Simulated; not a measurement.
Reactions of `O[Si]1(S)C[SiH2]1`.

Isolated molecules relaxed with PBE0-D4/def2-TZVP; ΔE leaves out vibrations. CCSD(T)/CBS is the MP2 limit (def2-TZVPP, def2-QZVPP) plus CCSD(T) − MP2 in def2-TZVPP, frozen cores. This one scheme is used for every species, atoms too. DFT in def2-TZVPP. Open shells (•) are unrestricted, without spin–orbit coupling. Spin–orbit coupling would lower the free atoms: a little for C, O, S, Si. One conformer a species, not always the lowest. Close contacts that the SMILES don't draw, and that count in the energies: H···Si 1.63 Å in `O[SiH]1C[SiH2]1`.

```
                                             reaction  CCSD(T)/CBS(def2) (kJ/mol)
   `O[Si]1(S)C[SiH2]1` + H₂ → `O[SiH]1C[SiH2]1` + H₂S                          72
   `O[Si]1(S)C[SiH2]1` + H₂ → `S[SiH]1C[SiH2]1` + H₂O                          69
`O[Si]1(S)C[SiH2]1` + NH₃ → `N[Si]1(O)C[SiH2]1` + H₂S                           ?
`O[Si]1(S)C[SiH2]1` + H–F → `O[Si]1(F)C[SiH2]1` + H₂S                         -66
`O[Si]1(S)C[SiH2]1` + H–F → `F[Si]1(S)C[SiH2]1` + H₂O                         -35
    `O[Si]1(S)C[SiH2]1` → C• + 6 H• + O• + S• + 2 Si•                        3800
            `O[Si]1(S)C[SiH2]1` → `SC1O[SiH2][SiH2]1`                           ?
```

Task: Fill in the missing values. (Best estimate.)

Result: Computed: `O[Si]1(S)C[SiH2]1` + NH₃ → `N[Si]1(O)C[SiH2]1` + H₂S: +10.5 kJ/mol; `O[Si]1(S)C[SiH2]1` → `SC1O[SiH2][SiH2]1`: +139.9 kJ/mol.

Largest T1 diagnostic: 0.014, for `O[SiH]1C[SiH2]1`.

Wall-clock times of runs on species here (2 to 12 atoms): CCSD(T)/def2-QZVPP single point (5 runs), 0.15 to 10 s each on 2 threads; CCSD(T)/def2-TZVPP single point (12 runs), 0.1 s to 4.6 min each on 2 to 4 threads. They ran on various AMD EPYC, Arm Neoverse and Intel Xeon processors (where recorded). Some hosts were shared, and the program was a development build.
